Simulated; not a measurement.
A nudged elastic band was laid between two geometries of CH7NSi + ClH (12 atoms, charge 0, multiplicity 1).

These are results of an electronic-structure code, RKS PBE/def2-SVP, not measurements.

```json
{"movable images": "5", "climbing image": "yes", "spring": "5.0 eV/Å²", "optimiser": "quadratic models (default)", "start path": "through a guess of the saddle point", "force threshold": "0.03 eV/Å", "iteration limit": "60", "end points": "relaxed"}
```

Image 0:

```xyz
12
Properties=species:S:1:pos:R:3
Si -1.153 0.916 0.493
N -0.135 -0.501 0.120
C 0.509 -0.619 -1.195
H -2.354 1.028 -0.414
H -0.295 2.132 0.312
H -1.607 0.751 1.911
H 1.163 -0.323 1.129
Cl 2.308 -0.069 1.840
H -0.548 -1.392 0.426
H 1.063 0.317 -1.412
H -0.205 -0.801 -2.029
H 1.254 -1.439 -1.181
```

Image 6:

```xyz
12
Properties=species:S:1:pos:R:3
Si -0.722 1.413 0.903
N 0.050 -0.933 0.131
C 0.637 -0.985 -1.207
H -1.239 1.308 -0.502
H -1.164 2.787 1.367
H -1.325 0.474 1.908
H 0.743 -1.195 0.844
Cl 1.375 1.636 1.060
H -0.733 -1.595 0.220
H 1.478 -0.265 -1.254
H -0.116 -0.660 -1.954
H 1.016 -1.986 -1.516
```

Q: What changes between the two ends?

A: Bonds broken: Si1–N2, H7–Cl8. Bonds formed: Si1–Cl8, N2–H7. CH7NSi + ClH becomes CH5N + ClH3Si.

Q: What energy profile does the band end with?

A: It converged. The highest image is number 2 of 0 to 6, 0.191 eV above the first end and 0.508 eV above the last; the last end lies 0.318 eV below the first. A vibrational analysis at the climbing image gives one clearly imaginary mode, 117i cm⁻¹: a first-order saddle point. The orbitals stay closed-shell, which can raise the energy where a bond breaks towards radicals; this wasn't checked here.

```tsv
image	path coordinate (Å)	energy (eV)	Si1–N2 (Å)	H7–Cl8 (Å)	Si1–Cl8 (Å)
0	0.00	0.000	1.78	1.37	3.84
1	0.90	0.031	1.80	1.40	3.47
2	1.80	0.191	1.90	1.84	2.80
3	2.55	0.134	2.01	2.27	2.36
4	3.30	0.029	2.15	2.48	2.24
5	4.04	-0.214	2.34	2.70	2.16
6	4.79	-0.318	2.59	2.91	2.11
```

Q: What is the geometry of the highest image?

A: 
```xyz
12
Properties=species:S:1:pos:R:3:forces:R:3
Si -0.897 0.904 0.685 0.00 0.00 0.01
N -0.043 -0.695 0.120 0.00 0.00 0.00
C 0.596 -0.618 -1.215 -0.01 0.00 0.00
H -2.190 0.695 -0.093 0.00 0.00 0.00
H -0.277 2.127 0.104 0.00 0.00 0.00
H -1.273 0.831 2.125 0.00 0.00 0.00
H 0.763 -0.637 0.883 0.00 0.00 0.01
Cl 1.667 0.686 1.794 0.00 0.00 0.00
H -0.658 -1.519 0.212 0.00 0.00 0.00
H 1.407 0.131 -1.130 0.00 0.00 0.00
H -0.130 -0.310 -1.993 0.00 0.00 0.00
H 1.037 -1.595 -1.490 0.00 0.00 0.01
```

Q: What are the harmonic wavenumbers there?

A: 117i, 101, 219, 242, 293, 377, 502, 555, 624, 787, 824, 913, 963, 1012, 1048, 1103, 1184, 1278, 1372, 1411, 1428, 1440, 2069, 2218, 2257, 2294, 2984, 3088, 3093, 3392 cm⁻¹.

The run took 5.1 min on 2 threads of Arm Neoverse N1, on a shared host, peak memory 0.14 GiB.
